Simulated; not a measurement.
Pu X, configuration [Hg] 5f3 6p2. All-electron calculation, scalar-relativistic Kohn-Sham, LDA (Slater exchange, VWN5 correlation), spin-polarised, spherical densities, finite nucleus; open shells are filled with parallel spins first (spin-orbit coupling, left out, can overturn this in heavy ions); Fermi nuclear charge, rms radius 5.8948 fm. Program: a radial shooting solver on a logarithmic mesh with Libxc functionals.

Normalised radial functions P(r) = r R(r), r in bohr:

| r | 6p up | 6p down |
|---|---|---|
| 0.001463 | 0.0053 | 0.0053 |
| 0.001952 | 0.0083 | 0.0083 |
| 0.002603 | 0.0131 | 0.0130 |
| 0.003472 | 0.0204 | 0.0203 |
| 0.00463 | 0.0316 | 0.0314 |
| 0.006176 | 0.0480 | 0.0477 |
| 0.008237 | 0.0714 | 0.0710 |
| 0.01099 | 0.1028 | 0.1022 |
| 0.01465 | 0.1409 | 0.1401 |
| 0.01954 | 0.1796 | 0.1785 |
| 0.02607 | 0.2042 | 0.2029 |
| 0.03477 | 0.1903 | 0.1892 |
| 0.04637 | 0.1108 | 0.1102 |
| 0.06185 | -0.0406 | -0.0404 |
| 0.08249 | -0.2124 | -0.2112 |
| 0.11 | -0.2797 | -0.2779 |
| 0.1467 | -0.1202 | -0.1193 |
| 0.1957 | 0.2102 | 0.2091 |
| 0.261 | 0.3944 | 0.3919 |
| 0.3482 | 0.1343 | 0.1326 |
| 0.4643 | -0.3891 | -0.3876 |
| 0.6193 | -0.5562 | -0.5508 |
| 0.826 | -0.0349 | -0.0289 |
| 1.102 | 0.7233 | 0.7231 |
| 1.469 | 1.0068 | 1.0011 |
| 1.96 | 0.6824 | 0.6859 |
| 2.614 | 0.2406 | 0.2500 |
| 3.486 | 0.0396 | 0.0434 |
| 4.65 | 0.0025 | 0.0030 |

6p up: eigenvalue -132.94 eV, 4 radial nodes at r = 0.0578, 0.164, 0.376, 0.837 bohr, <r> = 1.50 bohr, 90 % of the charge inside 2.09 bohr. 6p down (empty): eigenvalue -129.16 eV, 4 radial nodes at r = 0.0578, 0.164, 0.375, 0.835 bohr, <r> = 1.50 bohr, 90 % of the charge inside 2.10 bohr.

The run behind this took 0.33 s of wall time on one thread (processor not recorded).
